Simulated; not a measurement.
Reactions of `CNB(F)F`.

Isolated molecules relaxed with PBE0-D4/def2-TZVP; ΔE leaves out vibrations. CCSD(T)/CBS is the MP2 limit (def2-TZVPP, def2-QZVPP) plus CCSD(T) − MP2 in def2-TZVPP, frozen cores. This one scheme is used for every species. DFT in def2-TZVPP. def2 core potentials past Kr. For Mo outer-core shells are correlated without core-valence functions, which leaves a few kJ/mol of doubt a bond. Each species was taken in one conformer, which may not be the lowest.

```
                                                                      reaction  CCSD(T)/CBS(def2) (kJ/mol)
              `CNB(F)F` + `[OH][Al]([F])[Cl]` → `C[O][Al]([F])[Cl]` + `NB(F)F`                           ?
                                       `CNB(F)F` + `C=N` → `C=NB(F)F` + CH₃NH₂                          59
                                       `CNB(F)F` + `C=O` → `O=CB(F)F` + CH₃NH₂                         137
`CNB(F)F` + `C[N]=[Mo](=[O])([OH])[F]` → `C[N]=[Mo](=[O])([F])[O]C` + `NB(F)F`                          10
```

(1) Fill in the missing values. (An estimate is asked.)

Largest T1 diagnostic: 0.022, for `C[N]=[Mo](=[O])([OH])[F]`.

Answers

(1) The calculation gave: `CNB(F)F` + `[OH][Al]([F])[Cl]` → `C[O][Al]([F])[Cl]` + `NB(F)F`: +26.5 kJ/mol.

Wall times of runs on species here: PBE0-D4/def2-TZVP vibrational analysis (11 runs), 4 s to 2.9 min each. They ran on 2 to 8 threads of various AMD EPYC and Arm Neoverse processors (where recorded), plus one NVIDIA H100 GPU for one of the runs. Some shared hosts and GPUs; development build.
